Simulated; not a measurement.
**Abstraction of H: C2H7Sb + SiH2(SeH) → C2H6Sb + SiH3(SeH)**

Species: C2H7Sb `C[CH2][SbH2]`, singlet; SiH2(SeH), doublet; C2H6Sb `C[CH2][SbH]`, doublet; SiH3(SeH), singlet. A radical takes H: the energy is the difference in strength between the Sb–H bond broken and the Si–H bond made.

Shapes, held fixed at every level: PBE0-D4/def2-TZVP. Flexible molecules stand in one conformer, not always the lowest. Programs: an electronic-structure code. The zero-point and thermal change to 298 K, harmonic and unscaled (PBE0-D4/def2-TZVP), is +3.5 kJ/mol.

```
                level                    kind  ΔH(298 K) (kJ/mol)  less CCSD(T)/def2-TZVPP core time (sum over the molecules)
          HF/def2-SVP            Hartree–Fock              -107.0                    -16.9                                  –
     SPW92/def2-TZVPP                     LDA               -66.9                    +23.2                               15 s
    PBE-D4/def2-TZVPP                     GGA               -73.0                    +17.1                               29 s
  B3LYP-D4/def2-TZVPP           global hybrid               -84.5                     +5.6                               42 s
r2SCAN0-D4/def2-TZVPP           global hybrid               -86.5                     +3.6                               53 s
   wB97X-V/def2-TZVPP  range-separated hybrid               -91.7                     -1.6                               81 s
     CCSD(T)/def2-SVP   coupled cluster or CI               -93.5                     -3.4                               60 s
   CCSD(T)/def2-TZVPP   coupled cluster or CI               -90.1                      0.0                             18 min
```

The highest level, CCSD(T)/def2-TZVPP, gives ΔH(298 K) = -90.1 kJ/mol; the levels span -107.0 to -66.9. The column of differences is taken from that level and isn't an error. No measured value is set beside it here. Open shells run unrestricted unless RO is named. For atoms past krypton def2 sets carry core potentials with scalar relativity. Relativity is left out for Se unless named. Correlated rows may include outer-core shells of Sb, Se, which these sets cover unevenly. Core time is wall time times threads, on shared x86 and Arm servers, and rough.

Cost: 32 timed runs behind this (inputs of 5 to 10 atoms) took 0.55 s to 3 min of wall time each (median 5 s), on 2 to 4 threads (processor not recorded). For example: PBE-D4/def2-TZVPP single point (4 runs), 1.1 to 4.2 s each; B3LYP-D4/def2-TZVPP single point (4 runs), 1.8 to 6.5 s each; CCSD(T)/def2-SVP single point (4 runs), 0.95 to 11 s each; wB97X-V/def2-TZVPP single point (4 runs), 3.6 to 12 s each; PBE0-D4/def2-TZVP vibrational analysis (4 runs), 32 s to 3 min each; CCSD(T)/def2-TZVPP single point (4 runs), 10 s to 2.8 min each. This isn't a like-for-like benchmark. The program was a development build.
